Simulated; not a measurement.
Relaxation of SnCl4 (multiplicity 1). Method: PBE0/def2-TZVP with def2 ECPs, unrestricted.

Input:
```yaml
crystal:
  periodic: [false, false, false]
  atoms:
    - { symbol: Cl, position_ang: [-1.8117, -0.8537, -1.1978] }
    - { symbol: Sn, position_ang: [0.0199, -0.0085, 0.0356] }
    - { symbol: Cl, position_ang: [-0.306, 2.2821, 0.3332] }
    - { symbol: Cl, position_ang: [1.9621, -0.3557, -1.2064] }
    - { symbol: Cl, position_ang: [0.1356, -1.0643, 2.0354] }
basis:
  gaussian: { orbitals: def2-TZVP }
hamiltonian:
  xc: pbe0
magnetization:
  spin_polarized: true
  initial_magnetization: 0
relax:
  f_tol: 0.004
  max_steps: 150
  escape_saddle: false
```

Output:

```
[...]
integrals: 0.17 GiB planned
1533 factors; their error is unknown
mean field: 2.23 GiB planned
mean field evaluation 1: about -55910.6493 eV, gradient 1.8e1 eV
mean field evaluation 2: about -55909.5496 eV, gradient 2.5e1 eV
mean field evaluation 4: about -55912.1354 eV, gradient 5.5e-1 eV
mean field evaluation 8: about -55912.3621 eV, gradient 1.2e-2 eV
mean field -55912.36214370 eV, -2054.7414100208 hartree, gradient 2.3e-5 eV, S^2 0.000000; 0 other end points of the search recorded, 0 dependent functions left out
the calculation of the forces begins
reference -55912.36217655 eV, -2054.7414112280 hartree; 45, 45 occupied and 153, 153 virtual orbitals, 1533 factors
relax step   1: F+E_penalty+E_count = -55912.36214370 eV  Δ(F+E_penalty+E_count) = +0.000e0 eV  max|allowed force component| = 1.135e0 eV/Å  Δτ_max = 0.0000 Å  (28 SCF iters, accepted)
these checks for a lower state are left out or cut short: starts, cluster_reference, orbital_swaps, neighbouring_geometries, increment
integrals: 0.17 GiB planned
1533 factors; their error is unknown
mean field: 2.24 GiB planned
mean field evaluation 16: about -55912.2086 eV, gradient 7.8e-2 eV
mean field -55912.43089183 eV, -2054.7439364678 hartree, gradient 2.1e-5 eV, S^2 0.000000; 0 other end points of the search recorded, 0 dependent functions left out
the calculation of the forces begins
reference -55912.43092451 eV, -2054.7439376688 hartree; 45, 45 occupied and 153, 153 virtual orbitals, 1533 factors
relax step   2: F+E_penalty+E_count = -55912.43089183 eV  Δ(F+E_penalty+E_count) = -6.875e-2 eV  max|allowed force component| = 2.945e-1 eV/Å  Δτ_max = 0.0690 Å  (30 SCF iters, accepted)
these checks for a lower state are left out or cut short: starts, cluster_reference, orbital_swaps, neighbouring_geometries, increment
integrals: 0.17 GiB planned
1533 factors; their error is unknown
mean field: 2.23 GiB planned
mean field -55912.43807357 eV, -2054.7442003920 hartree, gradient 2.1e-5 eV, S^2 0.000000; 0 other end points of the search recorded, 0 dependent functions left out
the calculation of the forces begins
reference -55912.43810630 eV, -2054.7442015948 hartree; 45, 45 occupied and 153, 153 virtual orbitals, 1533 factors
relax step   3: F+E_penalty+E_count = -55912.43807357 eV  Δ(F+E_penalty+E_count) = -7.182e-3 eV  max|allowed force component| = 8.486e-3 eV/Å  Δτ_max = 0.0263 Å  (29 SCF iters, accepted)
these checks for a lower state are left out or cut short: starts, cluster_reference, orbital_swaps, neighbouring_geometries, increment
integrals: 0.17 GiB planned
1533 factors; their error is unknown
mean field: 2.23 GiB planned
mean field evaluation 32: about -55912.4381 eV, gradient 6.7e-5 eV
mean field -55912.43809095 eV, -2054.7442010309 hartree, gradient 6.7e-5 eV, S^2 0.000000; 0 other end points of the search recorded, 0 dependent functions left out
the calculation of the forces begins
reference -55912.43812368 eV, -2054.7442022336 hartree; 45, 45 occupied and 153, 153 virtual orbitals, 1533 factors
relax step   4: F+E_penalty+E_count = -55912.43809095 eV  Δ(F+E_penalty+E_count) = -1.738e-5 eV  max|allowed force component| = 1.969e-4 eV/Å  Δτ_max = 0.0018 Å  (22 SCF iters, accepted)
integrals: 0.17 GiB planned
1533 factors; their error is unknown
mean field: 2.23 GiB planned
mean field -55912.43809095 eV, -2054.7442010309 hartree, gradient 6.7e-5 eV, S^2 0.000000; 1 other end points of the search recorded, 0 dependent functions left out
the calculation of the forces begins
reference -55912.43812368 eV, -2054.7442022336 hartree; 45, 45 occupied and 153, 153 virtual orbitals, 1533 factors
Total energy: -55912.43812368 eV, -2054.7442022336 hartree
Atom 0 at    -1.775811    -0.838744    -1.175916 Å, force     0.000197     0.000153     0.000069 eV/Å
Atom 1 at    -0.000054    -0.000053    -0.000042 Å, force    -0.000100    -0.000068    -0.000054 eV/Å
Atom 2 at    -0.295959     2.245487     0.330655 Å, force    -0.000086     0.000032    -0.000062 eV/Å
Atom 3 at     1.930005    -0.349566    -1.179906 Å, force    -0.000007    -0.000030    -0.000090 eV/Å
Atom 4 at     0.141720    -1.057224     2.025209 Å, force    -0.000004    -0.000087     0.000137 eV/Å
Dipole moment:    -0.000048    -0.000049    -0.000059 e Å
```

Vibrations at the relaxed geometry, end of the output:

```
integrals: 0.17 GiB planned
1533 factors; their error is unknown
mean field: 2.23 GiB planned
mean field -55912.43804280 eV, -2054.7441992611 hartree, gradient 1.6e-6 eV, S^2 0.000000; 0 other end points of the search recorded, 0 dependent functions left out
the calculation of the forces begins
reference -55912.43807538 eV, -2054.7442004584 hartree; 45, 45 occupied and 153, 153 virtual orbitals, 1533 factors
Total energy: -55912.43811516 eV, -2054.7442019203 hartree
Atom 0 at    -1.775811    -0.838745    -1.175915 Å, force     0.000169     0.000070     0.000046 eV/Å
Atom 1 at    -0.000054    -0.000053    -0.000042 Å, force     0.000082     0.000148     0.000108 eV/Å
Atom 2 at    -0.295959     2.245487     0.330655 Å, force    -0.000135     0.000040    -0.000085 eV/Å
Atom 3 at     1.930005    -0.349566    -1.179906 Å, force    -0.000069    -0.000112    -0.000104 eV/Å
Atom 4 at     0.141720    -1.057224     2.025209 Å, force    -0.000046    -0.000145     0.000035 eV/Å
Dipole moment:    -0.000048    -0.000050    -0.000061 e Å
Vibrations: 94.00 94.01 124.59 124.59 124.60 365.17 403.48 403.49 403.49 cm⁻¹, zero-point energy 0.132503 eV
```

Outcome: the intended bonds are there, in a shape that is tetrahedral; minimum. Spin–orbit coupling is left out, which matters for heavy atoms. No other multiplicity that converged ends lower. <S²> = 0.00. Bonds are judged by distance (1.2 times the sum of covalent radii, 1.32 for bridging hydrogen, 1.5 where pieces are held stiffly; atoms across a flat four-ring of two O, N, S or halogen bridges, and doubly bridged s-block atoms, are not joined).
